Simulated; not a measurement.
Geometry optimisation of CH₃₀Si₂₁, an alloyed nanocrystal cut from the lattice of silicon (1 C, side).

```yaml
crystal:
  periodic: [false, false, false]
  atoms:
    - {symbol: C, position_ang: [-2.581080, -0.287100, -2.596420]}
    - {symbol: Si, position_ang: [-3.067190, -0.346500, 2.833120]}
    - {symbol: Si, position_ang: [-0.449340, -0.328960, -5.346200]}
    - {symbol: Si, position_ang: [-0.419900, -2.999400, -2.613530]}
    - {symbol: Si, position_ang: [-0.329560, -0.378340, 0.076890]}
    - {symbol: Si, position_ang: [2.407690, -0.297170, -2.671160]}
    - {symbol: Si, position_ang: [-0.355970, -3.067060, 2.840360]}
    - {symbol: Si, position_ang: [-0.371500, -0.364610, 5.550020]}
    - {symbol: Si, position_ang: [2.287740, -0.370990, 2.827810]}
    - {symbol: Si, position_ang: [-0.286740, 2.376650, -2.736190]}
    - {symbol: Si, position_ang: [2.344790, 2.402440, 0.010460]}
    - {symbol: Si, position_ang: [-0.402500, 2.307210, 2.829780]}
    - {symbol: Si, position_ang: [-1.745990, -1.514830, -3.817380]}
    - {symbol: Si, position_ang: [-1.688700, -1.689570, 1.506510]}
    - {symbol: Si, position_ang: [-1.585620, 0.897860, -1.458500]}
    - {symbol: Si, position_ang: [-1.739090, 0.986380, 4.217170]}
    - {symbol: Si, position_ang: [1.032760, 0.984350, -4.109090]}
    - {symbol: Si, position_ang: [1.038070, -1.696760, -1.347020]}
    - {symbol: Si, position_ang: [1.033780, 1.060930, 1.456650]}
    - {symbol: Si, position_ang: [3.730770, 1.053680, -1.302710]}
    - {symbol: Si, position_ang: [0.979490, -1.726730, 4.210740]}
    - {symbol: Si, position_ang: [0.967470, 3.739150, -1.323560]}
    - {symbol: H, position_ang: [-3.267790, 0.326780, -3.183390]}
    - {symbol: H, position_ang: [-3.223160, -0.880040, -1.941150]}
    - {symbol: H, position_ang: [-3.926400, 0.476300, 1.972760]}
    - {symbol: H, position_ang: [-4.031350, -1.139360, 3.609540]}
    - {symbol: H, position_ang: [-1.229650, 0.472020, -6.301350]}
    - {symbol: H, position_ang: [0.249010, -1.289360, -6.215570]}
    - {symbol: H, position_ang: [-1.182240, -3.928260, -1.766770]}
    - {symbol: H, position_ang: [0.266050, -3.890870, -3.562100]}
    - {symbol: H, position_ang: [3.263880, -1.146020, -3.526480]}
    - {symbol: H, position_ang: [-1.149200, -4.025010, 3.623100]}
    - {symbol: H, position_ang: [0.461650, -3.929740, 1.978120]}
    - {symbol: H, position_ang: [-1.178440, -1.171980, 6.475020]}
    - {symbol: H, position_ang: [0.446180, 0.453790, 6.455760]}
    - {symbol: H, position_ang: [3.102010, -1.193830, 1.921950]}
    - {symbol: H, position_ang: [3.288410, 0.378570, 3.599500]}
    - {symbol: H, position_ang: [-1.141240, 3.213250, -3.605490]}
    - {symbol: H, position_ang: [3.184650, 3.266860, 0.867000]}
    - {symbol: H, position_ang: [-1.233860, 3.112190, 1.923020]}
    - {symbol: H, position_ang: [0.346000, 3.314100, 3.591990]}
    - {symbol: H, position_ang: [-2.884600, -2.190290, -4.480690]}
    - {symbol: H, position_ang: [-2.526960, -2.518320, 0.611690]}
    - {symbol: H, position_ang: [-2.622560, 1.622450, -0.690400]}
    - {symbol: H, position_ang: [-2.596580, 1.823140, 5.080870]}
    - {symbol: H, position_ang: [1.905860, 1.802430, -4.974360]}
    - {symbol: H, position_ang: [1.908880, -2.514020, -0.477180]}
    - {symbol: H, position_ang: [4.602630, 0.244690, -0.441410]}
    - {symbol: H, position_ang: [4.686010, 1.847100, -2.090600]}
    - {symbol: H, position_ang: [1.823640, -2.578660, 5.072540]}
    - {symbol: H, position_ang: [0.115220, 4.579080, -0.472070]}
    - {symbol: H, position_ang: [1.744570, 4.722380, -2.091590]}
basis:
  gaussian: {orbitals: def2-SVP, fitting: {mean_field: def2-universal-jkfit}}
hamiltonian: {xc: pbe, dispersion: d4}
scf: {lower_state_search: "off"}
output: {orbitals: {seedname: orbitals}}
relax: {f_tol: 0.03, max_steps: 70}
```

```sh
$ dft run in.yaml --threads 2 --pin off --events-out ev --progress --plain --max-ram 32768MiB --backend cuda --devices 0, --max-vram 18GiB
```

Output, abridged:

```
Functional definition: PBE
mean field -166821.61860716 eV, -6130.5814080586 hartree, gradient 9.0e-6 eV, S^2 0.000000; 0 other end points of the search recorded, 0 dependent functions left out
relax step   1: F+E_penalty+E_count = -166825.28291464 eV  Δ(F+E_penalty+E_count) = +0.000e0 eV  max|allowed force component| = 7.854e-1 eV/Å  Δτ_max = 0.0000 Å  (20 SCF iters, accepted)
mean field -166822.17846678 eV, -6130.6019825202 hartree, gradient 3.2e-6 eV, S^2 0.000000; 0 other end points of the search recorded, 0 dependent functions left out
relax step   2: F+E_penalty+E_count = -166825.88840806 eV  Δ(F+E_penalty+E_count) = -6.055e-1 eV  max|allowed force component| = 3.506e-1 eV/Å  Δτ_max = 0.1943 Å  (20 SCF iters, accepted)
mean field -166822.31159908 eV, -6130.6068750421 hartree, gradient 3.0e-6 eV, S^2 0.000000; 0 other end points of the search recorded, 0 dependent functions left out
relax step   3: F+E_penalty+E_count = -166826.01090206 eV  Δ(F+E_penalty+E_count) = -1.225e-1 eV  max|allowed force component| = 7.136e-2 eV/Å  Δτ_max = 0.0788 Å  (20 SCF iters, accepted)
mean field -166822.31249481 eV, -6130.6069079596 hartree, gradient 2.4e-6 eV, S^2 0.000000; 0 other end points of the search recorded, 0 dependent functions left out
relax step   4: F+E_penalty+E_count = -166826.02032336 eV  Δ(F+E_penalty+E_count) = -9.421e-3 eV  max|allowed force component| = 1.516e-2 eV/Å  Δτ_max = 0.0496 Å  (20 SCF iters, accepted)
mean field -166822.30791373 eV, -6130.6067396079 hartree, gradient 2.4e-6 eV, S^2 0.000000; 0 other end points of the search recorded, 0 dependent functions left out
relax step   5: F+E_penalty+E_count = -166826.02307916 eV  Δ(F+E_penalty+E_count) = -2.756e-3 eV  max|allowed force component| = 3.848e-2 eV/Å  Δτ_max = 0.0441 Å  (20 SCF iters, accepted)
mean field -166822.30824920 eV, -6130.6067519364 hartree, gradient 2.1e-6 eV, S^2 0.000000; 0 other end points of the search recorded, 0 dependent functions left out
relax step   6: F+E_penalty+E_count = -166826.02346553 eV  Δ(F+E_penalty+E_count) = -3.864e-4 eV  max|allowed force component| = 2.074e-2 eV/Å  Δτ_max = 0.0144 Å  (14 SCF iters, accepted)
Total energy: -166826.02355427 eV, -6130.7432868793 hartree
Atom 0 at    -2.719291    -0.266201    -2.478947 Å, force    -0.020741     0.001557     0.005636 eV/Å
Atom 1 at    -3.080644    -0.361731     2.691719 Å, force    -0.002102     0.005902     0.000477 eV/Å
Atom 2 at    -0.441715    -0.354711    -5.207777 Å, force     0.000391    -0.006198    -0.000502 eV/Å
Atom 3 at    -0.411129    -2.996099    -2.523605 Å, force    -0.001776    -0.002531    -0.007221 eV/Å
Atom 4 at    -0.296996    -0.343638     0.050796 Å, force     0.002422     0.006084    -0.002510 eV/Å
Atom 5 at     2.427537    -0.362590    -2.616917 Å, force     0.006046     0.001183    -0.001660 eV/Å
Atom 6 at    -0.350278    -3.091778     2.703732 Å, force     0.006832    -0.004277     0.001250 eV/Å
Atom 7 at    -0.372958    -0.365498     5.418988 Å, force    -0.002933    -0.000769    -0.001004 eV/Å
Atom 8 at     2.357751    -0.346642     2.745237 Å, force     0.008755     0.004037     0.000049 eV/Å
Atom 9 at    -0.317809     2.344418    -2.665654 Å, force     0.003173     0.003977    -0.001932 eV/Å
Atom 10 at     2.370485     2.398747     0.059931 Å, force     0.000100     0.006836     0.007193 eV/Å
Atom 11 at    -0.403776     2.381605     2.732999 Å, force    -0.001049     0.005609     0.000590 eV/Å
Atom 12 at    -1.818916    -1.474231    -3.651449 Å, force     0.008428    -0.010122    -0.015208 eV/Å
Atom 13 at    -1.693809    -1.712604     1.355531 Å, force    -0.006580    -0.004832    -0.003040 eV/Å
Atom 14 at    -1.673828     0.901546    -1.391009 Å, force     0.010310     0.015214     0.015839 eV/Å
Atom 15 at    -1.750025     0.997727     4.078929 Å, force    -0.002242    -0.000564    -0.001819 eV/Å
Atom 16 at     1.065968     0.979403    -3.992279 Å, force    -0.005422     0.003238    -0.003576 eV/Å
Atom 17 at     1.092187    -1.725390    -1.241339 Å, force    -0.000410    -0.002659     0.006507 eV/Å
Atom 18 at     1.008507     1.044358     1.416290 Å, force     0.003157     0.000064     0.006053 eV/Å
Atom 19 at     3.759193     1.036452    -1.268685 Å, force     0.001221    -0.001642    -0.000041 eV/Å
Atom 20 at     0.997903    -1.732182     4.075864 Å, force    -0.003500    -0.003278    -0.000893 eV/Å
Atom 21 at     0.975355     3.738269    -1.280424 Å, force    -0.003011    -0.001560    -0.007182 eV/Å
Atom 22 at    -3.401426     0.360058    -3.095789 Å, force     0.005491    -0.004225    -0.001022 eV/Å
Atom 23 at    -3.365768    -0.867517    -1.801278 Å, force     0.006527     0.002952    -0.003821 eV/Å
Atom 24 at    -3.948624     0.500818     1.808347 Å, force     0.001457    -0.000512     0.001801 eV/Å
Atom 25 at    -3.985338    -1.223417     3.538640 Å, force    -0.000294    -0.001774     0.000321 eV/Å
Atom 26 at    -1.265148     0.525117    -6.117915 Å, force    -0.002382     0.002374    -0.001254 eV/Å
Atom 27 at     0.271762    -1.377937    -6.056717 Å, force    -0.001586     0.000443     0.001648 eV/Å
Atom 28 at    -1.196539    -3.918922    -1.624196 Å, force    -0.002141    -0.001615     0.002177 eV/Å
Atom 29 at     0.306273    -3.836904    -3.551142 Å, force    -0.001902     0.001073     0.000410 eV/Å
Atom 30 at     3.305256    -1.226259    -3.494418 Å, force     0.000898     0.002784     0.003064 eV/Å
Atom 31 at    -1.205791    -3.989866     3.563488 Å, force     0.000083    -0.000984     0.001192 eV/Å
Atom 32 at     0.517757    -3.962225     1.829100 Å, force    -0.000683     0.000229     0.000879 eV/Å
Atom 33 at    -1.233851    -1.226016     6.311216 Å, force     0.001413    -0.001091    -0.002384 eV/Å
Atom 34 at     0.493123     0.502241     6.299239 Å, force    -0.001548     0.000707    -0.000183 eV/Å
Atom 35 at     3.235065    -1.178511     1.842436 Å, force    -0.002884     0.001552     0.006146 eV/Å
Atom 36 at     3.251932     0.493987     3.623961 Å, force    -0.003685    -0.001958    -0.000783 eV/Å
Atom 37 at    -1.180850     3.181861    -3.584718 Å, force     0.000355    -0.001545     0.001440 eV/Å
Atom 38 at     3.215858     3.273935     0.957750 Å, force     0.001179    -0.002998    -0.005770 eV/Å
Atom 39 at    -1.268427     3.221304     1.825353 Å, force     0.000734    -0.000426     0.002258 eV/Å
Atom 40 at     0.419355     3.310172     3.591850 Å, force    -0.000940    -0.002087     0.001386 eV/Å
Atom 41 at    -2.856150    -2.262410    -4.418394 Å, force    -0.002649    -0.000906     0.003741 eV/Å
Atom 42 at    -2.547251    -2.555612     0.433785 Å, force     0.003224    -0.001283     0.003358 eV/Å
Atom 43 at    -2.598695     1.732241    -0.530778 Å, force    -0.000061    -0.000984    -0.002756 eV/Å
Atom 44 at    -2.638700     1.838273     4.967470 Å, force     0.001267    -0.000716    -0.001174 eV/Å
Atom 45 at     1.946258     1.817302    -4.890565 Å, force    -0.001579    -0.003118     0.002156 eV/Å
Atom 46 at     1.966057    -2.576543    -0.350640 Å, force    -0.001010    -0.001311    -0.004278 eV/Å
Atom 47 at     4.650911     0.209536    -0.375209 Å, force    -0.000293     0.000957    -0.002371 eV/Å
Atom 48 at     4.638334     1.900599    -2.140047 Å, force     0.000654     0.000929    -0.000796 eV/Å
Atom 49 at     1.856694    -2.601181     4.966487 Å, force    -0.001876    -0.001051    -0.002205 eV/Å
Atom 50 at     0.090862     4.585028    -0.398671 Å, force    -0.000339    -0.000009    -0.000705 eV/Å
Atom 51 at     1.803351     4.661619    -2.140567 Å, force     0.001499    -0.000676     0.000521 eV/Å
Dipole moment:    -0.172589     0.005918    -0.028862 e Å
Checks for a lower state left out: stability, starts, cluster_reference, orbital_swaps, neighbouring_geometries, increment
```

Run time 42 s (2 threads of AMD EPYC 7R13 on a shared host and a share (18 GiB) of an NVIDIA H100 80GB HBM3), peak host memory 1.1 GiB.

Single mean-field runs in def2-SVP are fitted with def2-universal-jkfit.
